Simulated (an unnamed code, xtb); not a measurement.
Breaking the B1–H2 bond in C2H7B (SMILES BCC) (multiplicity 1 held, fragments rigid). Energies count from the point at 1.195 Å.
Geometry at that point (charge 0, multiplicity 1):
```xyz
10

B     -0.74512     1.00969     0.73932
H     -1.05554     1.26985     1.86306
H     -1.14246     1.71787    -0.13812
C      0.20448    -0.18372     0.45382
C      0.38209    -0.63740    -0.99729
H     -0.03169    -1.02979     1.11034
H      1.16987     0.17618     0.85720
H      0.67431     0.19820    -1.63621
H     -0.55096    -1.03918    -1.39764
H      1.14267    -1.41485    -1.09440
```

Restricted levels (R-, RO-) in cc, def2 and unpolarised 6-31G sets keep to the state of the molecule at rest. U- levels take the lowest unrestricted solution at each point, which mixes spins at long bonds. Active spaces are followed from a long bond inwards. Levels need not reach the same state.

Frozen-core correlation.

The values were computed with the unnamed code (Gaussian orbitals); xtb for the GFN methods. Each number belongs to the level named beside it. The GFN methods have no spin term and hold the electronic entropy of 300 K.

```tsv
level	energy at R = 3.822 Å (kJ/mol)
GFN2-xTB	515.4
U-HF/cc-pVDZ	364.0
R-MP2/cc-pVDZ	…
R-SCS-MP2/cc-pVDZ	…
R-CCSD/cc-pVDZ	477.6
U-CCSD/cc-pVDZ	441.5
R-CCSD(T)/cc-pVDZ	397.8
FIC-NEVPT4(SD) on CASSCF(2,2)/cc-pVDZ	438.1
FIC-MRCISD+Q on CASSCF(2,2)/cc-pVDZ	439.2
```

At this long bond restricted coupled cluster breaks down: R-CCSD ends too high and R-CCSD(T) drops well below the two multireference values, which is a failure of the method and not the bond's true energy.

### Question
What belongs in the gaps?

### Answer

- R-MP2/cc-pVDZ, energy at R = 3.822 Å (kJ/mol): 592.6
- R-SCS-MP2/cc-pVDZ, energy at R = 3.822 Å (kJ/mol): 572.4

Doubts at one or more of the structures used: a spin-contaminated determinant (U-HF/cc-pVDZ, U-CCSD/cc-pVDZ); a restricted determinant that unrestricted orbitals would lower (R-MP2/cc-pVDZ, R-SCS-MP2/cc-pVDZ, R-CCSD/cc-pVDZ, R-CCSD(T)/cc-pVDZ); other coupled-cluster roots lie near (R-CCSD/cc-pVDZ, R-CCSD(T)/cc-pVDZ); T1 above 0.05 (R-CCSD/cc-pVDZ, R-CCSD(T)/cc-pVDZ).

The unnamed code is a first-principles code.
